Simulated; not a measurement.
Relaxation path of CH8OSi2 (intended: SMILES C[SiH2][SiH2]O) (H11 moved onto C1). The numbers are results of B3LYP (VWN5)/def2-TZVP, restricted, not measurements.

```xyz
12

C     -1.2697     0.7772     0.2152
Si    -0.4794    -0.8772    -0.1327
Si     1.7223    -0.6045    -0.3805
O      2.3772     0.0645     1.0575
H     -2.3641     0.6449     0.3389
H     -1.0734     1.4658    -0.6322
H     -0.8407     1.2032     1.1453
H     -0.7365    -1.7891     0.9916
H     -1.0457    -1.4418    -1.3664
H      1.9749     0.3069    -1.5065
H     -1.6085     0.0849    -0.5974
H      3.3437     0.1653     0.8673
```
Charge 0, spin multiplicity 1.

Energy above the end point at the optimiser's evaluations (trial steps that it rejected included):

```
evaluation | kcal/mol
        1 | ############################## 104.20
        3 | ############## 48.82
        5 | ####### 24.37
        7 | #### 14.59
        9 | ## 7.93
       11 | # 5.07
       13 | # 4.32
       15 | # 3.98
       18 |  1.55
       20 |  0.64
       22 |  0.16
       24 |  0.10
       26 |  0.09
       28 |  0.08
       30 |  0.06
       32 |  0.05
       34 |  0.04
       36 |  0.03
       38 |  0.02
       40 |  0.02
       42 |  0.01
       44 |  0.01
       47 |  0.01
       49 |  0.00
       51 |  0.00
       53 |  0.00
       55 |  0.00
       57 |  0.00
       59 |  0.00
       61 |  0.00
```

Distances along the way (Å):

| evaluation | Si2–H11 | C1–Si2 | Si3–H11 | C1–H11 |
|---|---|---|---|---|
| 1 | 1.55 | 1.87 | 3.41 | 1.12 |
| 13 | 3.75 | 4.36 | 4.95 | 1.09 |
| 25 | 4.64 | 5.31 | 5.60 | 1.09 |
| 37 | 4.77 | 5.74 | 5.51 | 1.09 |
| 49 | 4.80 | 5.87 | 5.41 | 1.09 |
| 61 | 4.86 | 5.95 | 5.42 | 1.09 |

Outcome: it ends as separated H4OSi2 + CH4 (closest contact Si2···H11 4.9 Å), SMILES C.O[SiH]=[SiH2]; no bound minimum reached, the pieces drift apart (imaginary modes left, in cm⁻¹: 21i, 6i, 3i) (C1). Distances between the pieces and their soft modes are only loosely converged. Another start of this set ends 40.7 kcal/mol lower at this level (the intended structure, SMILES C[SiH2][SiH2]O; C1).
